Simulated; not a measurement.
Consider the ligand exchange at the Al–C bond: `C[CH2][AlH2]` + `OC=S` → `[AlH2][O]C=S` + `CC`.

Gas-phase electronic energies from the program, PBE0-D4/def2-TZVP geometries. CCSD(T)/CBS adds triple-zeta CCSD(T) − MP2 to the extrapolated MP2 energy (def2 sets, frozen cores). This one scheme is used for every species. Functionals use def2-TZVPP. B3LYP here is the variant with VWN-RPA as its local correlation; programs differ in this. HSE06 is defined as in plane-wave codes. One conformer a species, not always the lowest.

```tsv
level	ΔE (kcal/mol)	difference from CCSD(T)/CBS
LDA (SPW92)	-33.9	3.7
PBE-D4	-34.3	3.3
revPBE-D4	-34.2	3.4
BLYP-D4	-37.5	0.1
r2SCAN-D4	-37.0	0.6
B97M-V	-37.4	0.2
PBE0-D4	-35.4	2.2
B3LYP-D4	-38.2	-0.6
r2SCANh-D4	-37.2	0.4
HSE06-D4	-35.3	2.3
BHLYP-D4	-39.8	-2.2
CAM-B3LYP-D4	-38.8	-1.2
ωB97X-V	-37.1	0.5
ωB97M-V	-36.7	0.9
B2PLYP	-38.8	-1.2
PBE-QIDH	-37.2	0.4
PBE	-34.4	3.2
revPBE	-34.3	3.3
BLYP	-37.7	-0.1
PBE0	-35.5	2.1
B3LYP	-38.4	-0.8
r2SCANh	-37.3	0.3
r2SCAN0	-37.5	0.1
HSE06	-35.4	2.2
BHLYP	-40.0	-2.4
CAM-B3LYP	-38.9	-1.3
LC-ωPBE	-36.2	1.4
RPA@PBE/def2-TZVPP	-37.1	0.5
HF/def2-SVP	-41.3	-3.7
MP2/def2-SVP	-39.2	-1.6
CCSD/def2-SVP	-39.0	-1.4
CCSD(T)/def2-SVP	-38.7	-1.1
HF/def2-TZVPP	-41.8	-4.2
CCSD/def2-TZVPP	-38.3	-0.7
CCSD(T)/def2-TZVPP	-37.8	-0.2
HF/def2-QZVPP	-42.1	-4.5
MP2/def2-QZVPP	-38.5	-0.9
SCS-MP2/def2-QZVPP	-39.0	-1.4
MP2/CBS(def2)	-38.3	-0.7
CCSD/CBS(def2)	-38.1	-0.5
CCSD(T)/CBS	-37.6	0
```

Largest T1 diagnostic among the species: 0.018.

From BLYP to BHLYP (50 % exact exchange), in def2-TZVPP and without D4, ΔE moves by −2.3 kcal/mol. Leaving LDA and LC-ωPBE aside and taking each functional with its dispersion term where it has one, the values spread over 5.7 kcal/mol, from BHLYP-D4 to revPBE-D4. In def2-TZVPP, CCSD(T) changes the Hartree–Fock value by +4.0 kcal/mol (the triples alone add +0.5 kcal/mol) and MP2 changes it by +3.3 kcal/mol.

CCSD(T)/CBS has its own doubt, a few kJ/mol and more with outer-core shells, so smaller differences from it don't rank the levels.

Wall times of runs on species here (5 to 10 atoms): CCSD(T)/def2-SVP single point (4 runs), 0.5 to 1.3 s each; PBE0-D4/def2-TZVPP single point (4 runs), 0.65 to 1.5 s each; CAM-B3LYP-D4/def2-TZVPP single point (4 runs), 0.75 to 1.8 s each; B97M-V/def2-TZVPP single point (4 runs), 1.8 to 4.7 s each; MP2/def2-QZVPP single point (2 runs), 5.5 to 12 s each; CCSD(T)/def2-QZVPP single point (2 runs), 38 s to 4.8 min each. They ran on 2 threads of AMD EPYC 9R45 or Intel Xeon Platinum 8259CL (where recorded). Some hosts were shared with other jobs. The program was a development build.
